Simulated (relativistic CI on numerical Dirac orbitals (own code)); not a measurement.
Radial Dirac CI calculation of Lr.

Command:

```sh
python run_levels.py task.json out
```

Input:

```
atom Lr  Z=103  charge=0  electrons=103
nucleus A=266  rms_radius_fm=5.9465
hamiltonian dirac-coulomb  breit=on  qed=on  c_scale=1
orbitals kli  potential=per-configuration
slater_scale 1
correlation none
mixing on
grid step=0.0125 r_max=590.7
scf mixing=0.4 start=green max_iterations=150 tolerance=2e-08 node_fill=0
configurations
  [Rn] 5f14 7s2 7p
  [Rn] 5f14 7s2 7d
  [Rn] 5f14 7s2 8s
  [Rn] 5f14 6d2 7s
  [Rn] 5f14 7s 7p2
end
```

Output:

```
SCF 1: [Rn] 5f14 7s2 7p
 iter      energy (Ha)   residual   last orbital (Ha)
    1    -37677.780582   2.36e+00     -0.14286
    2    -37703.385322   1.02e+00     -0.11095
    3    -37705.971150   5.25e-01     -0.11866
    4    -37706.827065   4.79e-02     -0.12719
    5    -37706.834616   2.30e-02     -0.12741
    6    -37706.838600   3.10e-02     -0.12866
    7    -37706.837359   2.82e-03     -0.12807
    8    -37706.837853   1.09e-03     -0.12812
    9    -37706.837781   2.15e-04     -0.12811
   10    -37706.837762   1.15e-06     -0.12811
   11    -37706.837762   1.42e-07     -0.12811
   12    -37706.837762   4.20e-08     -0.12811
   13    -37706.837762   2.98e-08     -0.12811
   14    -37706.837762   1.46e-08     -0.12811
SCF 2: [Rn] 5f14 7s2 7d
 iter      energy (Ha)   residual   last orbital (Ha)
    1    -37677.836033   2.36e+00     -0.05481
    2    -37703.294524   1.02e+00     -0.04826
    3    -37705.900579   5.19e-01     -0.04749
    4    -37706.738784   4.42e-02     -0.04709
    5    -37706.743230   3.17e-02     -0.04717
    6    -37706.746724   1.19e-02     -0.04724
    7    -37706.748650   3.68e-03     -0.04740
    8    -37706.748298   7.74e-04     -0.04742
    9    -37706.748280   9.45e-04     -0.04742
   10    -37706.748379   1.07e-05     -0.04742
   11    -37706.748378   7.98e-07     -0.04742
   12    -37706.748378   1.01e-07     -0.04742
   13    -37706.748378   8.99e-08     -0.04742
   14    -37706.748378   1.06e-08     -0.04742
      ... 25 steps not shown
SCF 5: [Rn] 5f14 7s 7p2
 iter      energy (Ha)   residual   last orbital (Ha)
    1    -37677.891587   2.36e+00     -0.14286
    2    -37703.235399   1.02e+00     -0.11615
    3    -37705.828675   5.23e-01     -0.12899
    4    -37706.678926   5.11e-02     -0.14061
    5    -37706.686830   2.58e-02     -0.13902
    6    -37706.690645   7.89e-03     -0.13982
    7    -37706.689996   3.86e-03     -0.13954
    8    -37706.690559   1.33e-03     -0.13960
    9    -37706.690473   1.34e-04     -0.13956
   10    -37706.690461   3.82e-06     -0.13957
   11    -37706.690462   2.91e-06     -0.13957
   12    -37706.690462   1.38e-08     -0.13957
orbital energies (Ha): 5f5/2 -0.6384  5f7/2 -0.5420  6s -2.7335  6p1/2 -1.7761  6p3/2 -1.0893  7s -0.2908  7p1/2 -0.1617  7p3/2 -0.1281
configuration averages (Ha): Dirac-Coulomb, Breit, QED
  7s2 7p                      -37706.837762   57.343910   41.206744
  7s2 7d                      -37706.748378   57.343707   41.206838
  7s2 8s                      -37706.781010   57.343789   41.206942
  7s 6d2                      -37706.706226   57.342996   41.205632
  7s 7p2                      -37706.690462   57.343781   41.206100
levels: no., configuration, term, J, E (cm-1), weight
   1 7s2 7p                 2P*  1/2              0.0  1.00
   2 7s2 7p                 2P*  3/2           7554.5  1.00
   3 7s 7p2                 4P   1/2          15868.6  0.51
   4 7s2 8s                 2S   1/2          17534.5  0.73
   5 7s 7p2                 4P   3/2          20322.2  0.69
   6 7s 7p2                 4P   5/2          23659.3  0.37
   7 7s 6d2                 4F   3/2          23714.3  0.98
   8 7s 6d2                 4F   5/2          24202.4  0.98
   9 7s2 7d                 2D   3/2          24338.6  0.96
  10 7s2 7d                 2D   5/2          24818.1  0.77
  11 7s 6d2                 4F   7/2          24983.1  1.00
  12 7s 6d2                 4F   9/2          26217.3  1.00
  13 7s 6d2                 2D   3/2          29510.1  0.55
  14 7s 6d2                 2D   5/2          31468.4  0.63
lowest total energy -37608.310055 Ha
end: converged
```

Against the reference input this run has: node fill of the KLI weights 0, end of the grid at 590.7 bohr. The reference run ends at -37608.333984 Ha with Breit and QED terms.

With so few configurations and no correlation, terms lie too far apart (by 10 to 50 % or more near neutrality), their order can be wrong, and levels of other configurations are missing.
